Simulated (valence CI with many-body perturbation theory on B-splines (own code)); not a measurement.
# E1 line list for Rn⁸⁰⁺

Calculated by configuration interaction combined with many-body perturbation theory (CI+MBPT): four valence electrons over a frozen Dirac-Fock core [He], radial functions for each j: 11 s, 11 p, 9 d, 7 f, 5 g, 2 h, 1 i, with the one-electron correlation potential Σ1 (screened to all orders), the two-electron term Σ2, the three-electron term Σ3, Breit, model QED; selected single and double excitations, second order for the rest (own B-spline code, finite nucleus).

No measured spectrum was set against this ion. As an estimate, large intervals hold to a few tenths of a per cent, small ones and those within an open d or f shell to about a per cent.

Lines 201 to 227 of 227 in falling wavelength, among levels below 1428.1 Ry, chosen from the strongest by gf and those to the six lowest levels. Wavelengths and rates use the calculated energies. Electric multipoles are in the length gauge, E1 and E2 with the static RPA response of the core. Weak lines are less certain than strong ones. Lines between different terms over intervals too small for the method are left out, as are lines whose strength nearly cancels. The highest levels of a list are the least certain.

Levels are named by their leading jj configuration (3d3/2^4 stands for four electrons in 3d with j = 3/2), which in mixed levels can hold well under half, so a name can repeat and another be missing. Letters in brackets count levels of one name in rising energy.

```csv
λ vac (Å),Upper,Lower,A (s⁻¹),log gf,Branch %
0.7700,(2s^2 2p3/2 3d3/2) J=1,(2s^2 2p1/2 2p3/2) J=2,4.97e+14,-0.88,13.3
0.7699,(2s 2p1/2 2p3/2 3d3/2) J=3 [c],(2s 2p1/2^2 2p3/2) J=2,4.83e+13,-1.52,17.3
0.7698,(2s^2 2p3/2 3d3/2) J=2,(2s^2 2p1/2 2p3/2) J=1,1.44e+15,-0.19,44.9
0.7691,(2s^2 2p3/2 3d3/2) J=1,(2s^2 2p1/2 2p3/2) J=1,2.41e+15,-0.19,64.6
0.7688,(2s^2 2p3/2 3d3/2) J=0,(2s^2 2p1/2 2p3/2) J=1,2.92e+15,-0.59,99.8
0.7634,(2s 2p1/2 2p3/2 3p3/2) J=3 [a],(2s^2 2p1/2 2p3/2) J=2,5.00e+13,-1.51,70.5
0.7620,(2s 2p1/2 2p3/2 3p3/2) J=1 [a],(2s^2 2p1/2 2p3/2) J=1,5.68e+14,-0.83,96.8
0.7620,(2s 2p1/2 2p3/2 3p3/2) J=2 [a],(2s^2 2p1/2 2p3/2) J=2,9.66e+13,-1.38,16.9
0.7611,(2s 2p1/2 2p3/2 3p3/2) J=2 [a],(2s^2 2p1/2 2p3/2) J=1,3.82e+14,-0.78,66.9
0.7607,(2s 2p1/2 2p3/2 3p3/2) J=2 [b],(2s^2 2p1/2 2p3/2) J=2,1.47e+14,-1.20,12.5
0.7604,(2s^2 2p3/2 3d5/2) J=2,(2s^2 2p1/2 2p3/2) J=2,3.16e+14,-0.86,22.0
0.7602,(2s 2p1/2 2p3/2 3p3/2) J=0 [a],(2s^2 2p1/2 2p3/2) J=1,8.87e+14,-1.11,98.1
0.7601,(2s 2p1/2 2p3/2 3p3/2) J=3 [b],(2s^2 2p1/2 2p3/2) J=2,3.28e+14,-0.70,15.8
0.7599,(2s 2p1/2 2p3/2 3p3/2) J=2 [b],(2s^2 2p1/2 2p3/2) J=1,1.15e+14,-1.30,9.7
0.7598,(2s 2p1/2^2 3p3/2) J=1,(2s^2 2p1/2^2) J=0,8.89e+14,-0.64,98.8
0.7597,(2s 2p1/2 2p3/2 3p3/2) J=1 [b],(2s^2 2p1/2 2p3/2) J=2,8.90e+14,-0.64,88.8
0.7595,(2s^2 2p3/2 3d5/2) J=3,(2s^2 2p1/2 2p3/2) J=2,1.96e+14,-0.93,6.3
0.7589,(2s 2p1/2 2p3/2 3p3/2) J=1 [b],(2s^2 2p1/2 2p3/2) J=1,1.93e+13,-2.30,1.9
0.7589,(2s^2 2p3/2 3d5/2) J=1,(2s^2 2p1/2 2p3/2) J=2,3.02e+13,-2.11,1.0
0.7567,(2s 2p1/2 2p3/2 3p3/2) J=2 [c],(2s^2 2p1/2 2p3/2) J=2,6.39e+13,-1.56,10.9
0.7565,(2s 2p1/2 2p3/2 3p3/2) J=3 [c],(2s^2 2p1/2 2p3/2) J=2,3.55e+14,-0.67,71.1
0.7558,(2s 2p1/2 2p3/2 3p3/2) J=2 [c],(2s^2 2p1/2 2p3/2) J=1,4.51e+14,-0.71,77.1
0.7556,(2s 2p1/2 2p3/2 3p3/2) J=2 [d],(2s^2 2p1/2 2p3/2) J=2,3.38e+14,-0.84,77.1
0.7555,(2s 2p1/2 2p3/2 3p3/2) J=1 [c],(2s^2 2p1/2 2p3/2) J=2,8.48e+13,-1.66,17.4
0.7548,(2s 2p1/2 2p3/2 3p3/2) J=2 [d],(2s^2 2p1/2 2p3/2) J=1,1.67e+13,-2.15,3.8
0.7547,(2s 2p1/2 2p3/2 3p3/2) J=1 [c],(2s^2 2p1/2 2p3/2) J=1,3.17e+14,-1.09,65.1
0.7543,(2s 2p1/2 2p3/2 3p3/2) J=1 [d],(2s^2 2p1/2 2p3/2) J=1,1.94e+13,-2.30,14.2
```

Question: How does gf follow from A for the line at 0.7691 Å?

Answer: gf = 1.4992 × (2J+1)_upper × A / σ², with σ = 130020162 cm⁻¹ and 2J+1 = 3: gf = 0.641.

Run time: the run behind this took 3.4 min (wall time) on one thread of Arm Neoverse V2. The host was shared, so the time is rough.
